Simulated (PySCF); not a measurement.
Species: C₄H₅F₂SSe (doublet state).
Atom-mapped SMILES: `[CH3:1][C:2](=[S:3])[C@@H:4]([Se:5])[CH:6]([F:7])[F:8]` (hydrogens: H9, H10, H11 on C1; H12 on C4; H13 on C6)

Theory: UKS B3LYP, def2-TZVP with uncontracted s and p shells and three added tight s functions on Se, pcH-1 on C F H S, non-relativistic, mean-field spin-orbit, GIAO in PySCF. Geometry: GFN2-xTB, one conformer, isolated molecule. Scalar relativity, which matters for contact couplings of copper and heavier atoms, is left out. The geometry wasn't refined by DFT: couplings that depend on bond lengths, twists or pyramidal angles can differ widely from those at the functional's own minimum, by a factor of two or more for some ions and for spin on atoms past the first row.

Output of the driver script. The program numbers atoms from 0.

```
UKS, coarse grid
  cycle   1  E = -3154.74821128  |g| = 1.55e+00
  cycle   2  E = -3154.17349483  |g| = 1.28e+00
  cycle   3  E = -3153.97558140  |g| = 1.10e+00
  cycle   4  E = -3154.62413933  |g| = 5.52e-01
  cycle   5  E = -3154.83297985  |g| = 2.81e-01
  cycle   6  E = -3154.87688960  |g| = 1.49e-01
  cycle   7  E = -3154.88576298  |g| = 9.39e-02
  cycle   8  E = -3154.89181576  |g| = 4.70e-02
  cycle   9  E = -3154.89303971  |g| = 1.90e-02
  cycle  10  E = -3154.89329873  |g| = 5.33e-03
  cycle  11  E = -3154.89332233  |g| = 1.65e-03
  cycle  12  E = -3154.89332516  |g| = 5.86e-04
UKS, final grid
  cycle   1  E = -3154.89340379  |g| = 5.33e-04
  cycle   2  E = -3154.89340429  |g| = 5.90e-04
  cycle   3  E = -3154.89340458  |g| = 2.49e-04
  cycle   4  E = -3154.89340486  |g| = 2.53e-04
  cycle   5  E = -3154.89340538  |g| = 1.59e-04
  cycle   6  E = -3154.89340559  |g| = 1.32e-04
  cycle   7  E = -3154.89340579  |g| = 1.22e-04
  cycle   8  E = -3154.89340620  |g| = 1.09e-04
  cycle   9  E = -3154.89340702  |g| = 8.18e-05
  cycle  10  E = -3154.89340733  |g| = 3.18e-05
  cycle  11  E = -3154.89340734  |g| = 1.62e-05
  cycle  12  E = -3154.89340735  |g| = 1.20e-05
E = -3154.89340735 Eh   <S^2> = 0.7532 (exact 0.7500)
g shifts (ppm)      1          2          3
  rmc          -241       -241       -241
  gc            -34         52         52
  oz_so        2696      73218    2702417
  total        2459      73033    2702325
hyperfine (MHz)  atom isotope    a_iso     a_fc   dipolar eigenvalues
    0   13C       0.42       0.42     -0.90     -0.25      1.15
    1   13C       0.17       0.17     -1.05     -0.94      1.98
    2   33S      -0.02      -0.02     -1.22      0.40      0.82
    3   13C     -10.61     -10.61     -2.23     -1.11      3.34
    4  77Se     -51.02     -51.02   -431.98   -415.93    847.91
    5   13C      19.66      19.66     -1.85     -1.13      2.99
    6   19F      16.62      16.62    -13.51    -10.11     23.62
    7   19F      -2.90      -2.90     -4.40     -3.45      7.85
    8    1H       1.76       1.76     -1.17     -0.91      2.08
    9    1H      -0.18      -0.18     -0.99     -0.96      1.95
   10    1H       4.06       4.06     -3.37     -2.20      5.57
   11    1H      51.67      51.67     -4.41     -1.83      6.24
   12    1H      -0.91      -0.91     -2.22     -2.10      4.32
```

Problem. Can this result be taken as it stands? Point to the evidence in the output.

Solution. No. The largest g shift is +2.702, past the limit of 0.4 at which the run flags a species with elements past argon. The orbital-Zeeman/spin–orbit term is second order, a sum of spin–orbit matrix elements over excitation energies, so it grows and becomes less reliable as an excited state comes close; a shift this large should be checked with a method that treats spin–orbit coupling variationally or among several states. The contact and dipolar couplings don't rest on that expansion, but they belong to the state that the SCF found, and a close-lying state with the spin in another orbital would have other couplings; no stability test was run. The run left out the spin–orbit part of the hyperfine coupling.

Problem. Where is the spin in this solution (atoms counted from 1)?

Solution. The largest Mulliken spin population is on Se5 (+1.00). The unrestricted determinant has ⟨S²⟩ = 0.7532 (exact 0.7500), so spin contamination is small. 

Problem. Average a_iso over equivalent nuclei, turn it into first-order splittings with g = 2.0023, and give the multiplets for abundant isotopes (0.05 mT or more).

Solution. 
| nuclei (from 1) | isotope | I | position | a_iso (MHz) | \|a\| (mT) | splits into |
| --- | --- | --- | --- | --- | --- | --- |
| H12 | 1H | 1/2 | 2 bonds from Se5 | 51.7 | 1.84 | 1:1 doublet |
| F7 | 19F | 1/2 | 3 bonds from Se5 | 16.6 | 0.59 | 1:1 doublet |
| F8 | 19F | 1/2 | 3 bonds from Se5 | -2.9 | 0.10 | 1:1 doublet |
| H9/H10/H11 | 1H | 1/2 | 4 bonds from Se5 | 1.9 | 0.07 | 1:3:3:1 quartet |

Class means assume fast exchange of nuclei equivalent by connectivity; if that motion is slow, each nucleus keeps its own coupling.

Hardware: Arm Neoverse V1, one thread, shared host with 32 logical CPUs at a one-minute load of 14. Cost: 4.1 min of wall time (grids of density and orbitals included), 1.4 GiB resident at most.
